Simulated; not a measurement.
Several starts with the same atoms were relaxed. Cl3HHfO, drawn as [OH][Hf]([Cl])([Cl])[Cl]. Multiplicity 1 throughout.

Atoms are numbered as in this rough force-field geometry of the drawing (not the relaxed structure; its bonds to Hf are too long), which each start damages in one way:

```xyz
6

O      1.8184     0.1355     0.9373
Hf    -0.4723    -0.1890    -0.0922
Cl    -0.6315    -2.2415    -1.5936
Cl    -2.1633    -0.1418     2.1146
Cl    -0.9360     2.2939    -1.4832
H      2.3846     0.1430     0.1171
```
Charge 0, spin multiplicity 1.

Level of theory: B3LYP (VWN5)/def2-TZVP with def2 ECPs, restricted.

```
                                          start  first stationary point  final structure  point group  ΔE (kcal/mol)
-  --------------------------------------------  ----------------------  ---------------  -----------  -------------
A  every atom displaced at random, sigma 0.20 A                 minimum       same bonds          C3v            0.0
B  every atom displaced at random, sigma 0.10 A                 minimum       same bonds          C3v            0.0
C  every atom displaced at random, sigma 0.45 A                 minimum       same bonds          C3v            0.0
D               bond Hf2-Cl5 stretched by 1.4 A                 minimum       same bonds          C3v            0.0
E  every atom displaced at random, sigma 0.30 A                 minimum       same bonds          C3v            0.0
F                             H6 moved onto Hf2                 minimum       same bonds          C3v            0.0
G            positions of Hf2 and Cl4 exchanged                 minimum       same bonds          C3v            0.0
```

ΔE is the electronic energy of the final structure above the lowest one found. Bonds are judged by distance (1.2 times the sum of covalent radii, 1.32 for bridging hydrogen, 1.5 where pieces are held stiffly; atoms across a flat four-ring of two O, N, S or halogen bridges, and doubly bridged s-block atoms, are not joined). These are local relaxations, not a global search.
Spin–orbit coupling is left out, which matters for heavy atoms.
